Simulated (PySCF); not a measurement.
Nuclear quadrupole coupling in `[GeH3][Se][GeH3]`

Species: Ge2H6Se.
Structure used (PBE0-D3(BJ)/def2-SVP), in Å, numbered top down from 1:
```
atom  x, y, z in Å
Ge1    1.7396    0.0678    0.2513
Se2    0.1525    0.9658   -1.2418
Ge3   -1.7266   -0.0258   -0.2277
H4     1.8422   -1.4578    0.0723
H5     3.0788    0.7371   -0.0925
H6     1.3313    0.3905    1.7003
H7    -1.6596   -1.5590   -0.3537
H8    -2.9390    0.5281   -0.9916
H9    -1.7921    0.3654    1.2602
```

Field gradients from the PBE0/pcSseg-1 density (PySCF, non-relativistic), principal values in atomic units, ordered |Vxx| ≤ |Vyy| ≤ |Vzz|:

| atom | Vxx | Vyy | Vzz |
| --- | --- | --- | --- |
| Ge1 | -0.6442 | -0.6597 | 1.3039 |
| Ge3 | -0.6424 | -0.6642 | 1.3065 |

Question: Find the asymmetry η = (Vxx − Vyy)/Vzz and the couplings χ = eQV/h (234.96 MHz × Q in barn × V in au), with Q(73Ge) = −0.196 b.

Answer: 
| atom | environment | nucleus | η | χzz (MHz) | χxx (MHz) | χyy (MHz) |
| --- | --- | --- | --- | --- | --- | --- |
| Ge1 | germanium bonded to Se and 3 H | 73Ge | 0.01 | -60.05 | 29.67 | 30.38 |
| Ge3 | germanium bonded to Se and 3 H | 73Ge | 0.02 | -60.17 | 29.58 | 30.59 |

The gradient is axial or nearly so (η below 0.05) at Ge1 and Ge3. 

Question: What is Vzz at Ge3 in SI units (1 au = 9.71736 × 10²¹ V/m²)?

Answer: 1.3065 au = 12.696 × 10²¹ V/m².

Question: And the gradient at the other heavy atoms, for which no coupling is worked out here?

Answer: 
```json
{"atom": "Se2", "environment": "selenium bonded to 2 Ge", "Vzz (au)": "-4.562", "η": "0.36"}
```

Isolated species at its PBE0-D3(BJ)/def2-SVP geometry, gas phase. The calculation is non-relativistic, for germanium and selenium too. A larger basis could move these couplings by a tenth or more.

Time and hardware: the PBE0/pcSseg-1 NMR shielding run behind this (9 atoms in its input) took 21 s (wall time) on one thread (processor not recorded).
